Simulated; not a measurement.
Trial structure: H3O3Si (intended: SMILES O[Si](O)O), every atom displaced at random, sigma 0.10 A.

```xyz
7

O     -0.9223    -0.8993    -0.5604
Si    -0.2540    -0.1941     0.5045
O     -0.3333     1.3264     0.0691
O      1.2125    -0.7757     0.6105
H     -1.7173    -0.4264    -1.2037
H      0.3055     2.1093     0.7162
H      1.7089    -1.1402    -0.1362
```
Charge 0, spin multiplicity 2.

Calculation: B3LYP (VWN5)/def2-TZVP, unrestricted.

After 36 energy evaluations the energy has fallen by 59.9 kcal/mol and the intended bonds are there. Against the start: Newly counted as bonds: O3–H6 (1.20 → 0.96 Å). The end point (C3): minimum.

Final geometry:
```xyz
7

O     -0.9456    -0.8058    -0.9302
Si    -0.1652    -0.1198     0.3490
O     -0.2590     1.5180     0.1914
O      1.4230    -0.5541     0.2766
H     -1.8788    -0.6023    -1.0453
H      0.1941     2.0567     0.8472
H      1.6315    -1.4926     0.3111
```

At the end point <S²> = 0.75. Bonds are judged by distance (1.2 times the sum of covalent radii, 1.32 for bridging hydrogen, 1.5 where pieces are held stiffly; atoms across a flat four-ring of two O, N, S or halogen bridges, and doubly bridged s-block atoms, are not joined).
